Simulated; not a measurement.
A set of 12 reactions (redistribution), with CCSD(T)/CBS values in kJ/mol:

```json
{"reaction": "`[NH2][Mo](=[O])(=[O])[F]` + `N[SiH2]P` → `[NH2][Mo]([NH2])(=[O])=[O]` + `F[SiH2]P`", "ΔE": "-27.5"}
{"reaction": "`[CH3][Y]([CH3])[OH]` + `[OH][Ti]([F])([F])[F]` → `[CH3][Y]([OH])[OH]` + `[CH3][Ti]([F])([F])[F]`", "ΔE": "-64.3"}
{"reaction": "`CO[SiH]([SiH3])Cl` + `S[CH2][ZnH]` → `CO[SiH]([SiH3])S` + `Cl[CH2][ZnH]`", "ΔE": "51.3"}
{"reaction": "`C[SiH2][Se]C` + `F[BH][GeH2][SH]` → `C[SiH2][GeH2][SH]` + `C[Se]BF`", "ΔE": "-47.4"}
{"reaction": "`[SiH3][O][AlH][SiH3]` + `CB(C)O[SiH3]` → `[CH3][AlH][SiH3]` + `CB(O[SiH3])O[SiH3]`", "ΔE": "38.8"}
{"reaction": "`[BH2][AlH][CH2]OC` + `BCB(O)F` → `BCB(B)F` + `CO[CH2][AlH][OH]`", "ΔE": "-10.7"}
{"reaction": "`N[SiH](F)F` + `C#[C][GeH2][OH]` → `C#C[SiH](F)F` + `[NH2][GeH2][OH]`", "ΔE": "42.4"}
{"reaction": "`[F][GeH2][GeH3]` + `[SiH3][GeH2][SiH3]` → `[SiH3][GeH2][GeH2][GeH3]` + `F[SiH3]`", "ΔE": "-103.9"}
{"reaction": "`[OH][GeH2][SH]` + `[CH3][Sn]([F])([F])[SiH3]` → `[CH3][GeH2][SH]` + `[OH][Sn]([F])([F])[SiH3]`", "ΔE": "3.1"}
{"reaction": "`NPB[SiH3]` + `C=[C](O)[AlH2]` → `C=C(O)B[SiH3]` + `N[PH][AlH2]`", "ΔE": "-12.1"}
{"reaction": "`C[SiH2]S[SiH](Cl)Cl` + `CBCl` → `C[SiH2]BCl` + `CS[SiH](Cl)Cl`", "ΔE": "153.6"}
{"reaction": "`C[SiH2]C[SiH2]F` + `BC(=C)S` → `BC(=C)[SiH2]C` + `F[SiH2]CS`", "ΔE": "31.1"}
```

Isolated molecules relaxed with PBE0-D4/def2-TZVP; ΔE leaves out vibrations. CCSD(T)/CBS adds triple-zeta CCSD(T) − MP2 to the extrapolated MP2 energy (def2 sets, frozen cores). This one scheme is used for every species. Functionals use def2-TZVPP. B3LYP here is the variant with VWN-RPA as its local correlation; programs differ in this. def2 core potentials past Kr. For Ge, Mo, Se, Sn, Ti, Y outer-core shells are correlated without core-valence functions, which leaves a few kJ/mol of doubt a bond. Scalar relativity is left out up to krypton. Each species was taken in one conformer, which may not be the lowest.

Q: Give the mean, mean absolute and largest difference (level minus CCSD(T)/CBS, kJ/mol) for: PBE0-D4, B3LYP-D4, ωB97M-V, r2SCAN, PBE0, B3LYP, HF/def2-TZVPP, SCS-MP2/def2-TZVPP, CCSD/def2-TZVPP, HF/def2-QZVPP, MP2/def2-QZVPP, SCS-MP2/def2-QZVPP, HF/CBS(def2), CCSD/CBS(def2). (Best estimate.)

A: Computed: 
| level | mean | mean absolute | largest |
| --- | --- | --- | --- |
| PBE0-D4 | 3.5 | 6.5 | 19.0 |
| B3LYP-D4 | 1.6 | 3.4 | 8.8 |
| ωB97M-V | 2.4 | 3.2 | 7.8 |
| r2SCAN | 5.1 | 6.8 | 15.7 |
| PBE0 | 3.5 | 6.8 | 17.2 |
| B3LYP | 1.5 | 4.2 | 14.3 |
| HF/def2-TZVPP | -1.5 | 7.0 | -23.9 |
| SCS-MP2/def2-TZVPP | 0.5 | 2.7 | -9.7 |
| CCSD/def2-TZVPP | 0.3 | 2.0 | 3.6 |
| HF/def2-QZVPP | -1.5 | 7.1 | -25.1 |
| MP2/def2-QZVPP | 1.2 | 3.5 | 11.0 |
| SCS-MP2/def2-QZVPP | 0.0 | 2.9 | -11.9 |
| HF/CBS(def2) | -1.5 | 7.1 | -25.2 |
| CCSD/CBS(def2) | -0.9 | 1.8 | -5.5 |

The largest T1 diagnostic in the set is 0.024, for `[NH2][Mo](=[O])(=[O])[F]` (customary mark 0.02).

CCSD(T)/CBS is a level of theory with its own doubt, and the functionals carry their triple-zeta basis error, so these figures describe this set and don't rank the functionals.

Wall-clock times of runs on species here (5 to 15 atoms): PBE0-D4/def2-TZVPP single point (48 runs), 0.55 to 14 s each on 2 to 4 threads, plus one NVIDIA H100 GPU for 3 of the runs; B97M-V/def2-TZVPP single point (41 runs), 2.8 to 26 s each on 2 to 4 threads, plus one NVIDIA H100 GPU for one of the runs; wB97M-V/def2-TZVPP single point (48 runs), 2.7 to 39 s each on 2 to 4 threads, plus one NVIDIA H100 GPU for 3 of the runs; MP2/def2-QZVPP single point (43 runs), 3.4 to 96 s each on 2 to 4 threads, plus one NVIDIA H100 GPU for 5 of the runs; PBE0-D4/def2-TZVP relaxation (48 runs), 2.8 s to 5 min each on 2 to 4 threads, plus one NVIDIA H100 GPU for 4 of the runs; PBE0-D4/def2-TZVP vibrational analysis (41 runs), 7.5 s to 10 min each on 2 to 4 threads, plus one NVIDIA H100 GPU for one of the runs. They ran on various AMD EPYC, Arm Neoverse and Intel Xeon processors (where recorded). Some hosts and some GPUs were shared, and the program was a development build.
